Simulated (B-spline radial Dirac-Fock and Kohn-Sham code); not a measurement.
# Md²⁺: non-radiative channels of the L2 vacancy

System: the Md²⁺ ion, configuration [Rn] 5f13, inside a Watson sphere of charge -2 and radius 3 Å (a model of the Madelung potential; inside it an electron's potential energy is raised by 9.6 eV).

These are calculated numbers from a radial finite-basis atomic code; the model is independent-particle rates on relativistic LDA orbitals of the hole state (multipoles up to L = 3, Coulomb Auger matrix elements, transition energies from Dirac-Fock). Kinetic energies are configuration averages from the vacuum level; the two-hole energies are estimated from single-hole states.

| transition | kinetic energy (eV) | width (meV) | share (%) |
| --- | --- | --- | --- |
| L2-L3M3 | 379.6 | 213 | 3.7 |
| L2-L3M4 | 1025.5 | 1280 | 22.1 |
| L2-L3M5 | 1313.0 | 274 | 4.7 |
| L2-L3N2 | 4181.7 | 274 | 4.7 |
| L2-L3N4 | 4905.8 | 267 | 4.6 |
| L2-M1M2 | 12879.0 | 170 | 2.9 |
| L2-M2M2 | 13290.4 | 166 | 2.9 |
| L2-M2M3 | 14758.3 | 371 | 6.4 |
| L2-M2M4 | 15429.0 | 157 | 2.7 |
| L2-M2M5 | 15691.1 | 213 | 3.7 |
| L2-M3M4 | 16874.1 | 174 | 3.0 |
| L2-M4M4 | 17532.2 | 116 | 2.0 |
| L2-M4M5 | 17805.6 | 462 | 8.0 |
| L2-M2N3 | 18941.9 | 98.7 | 1.7 |
| L2-M4N5 | 21447.8 | 112 | 1.9 |
| L2-M5N4 | 21649.0 | 81.8 | 1.4 |

Coster-Kronig rates are the weakest part of this model and often come out 1.5 to 2.5 times too large. The listed channels hold 76 % of the non-radiative rate. Summed by principal shells, of 5.80 eV in all: LMM 32.9 %, LLM 30.5 %, LMN 15.2 %, LLN 12.1 %, LMO 3.5 %, LLO 2.7 %.
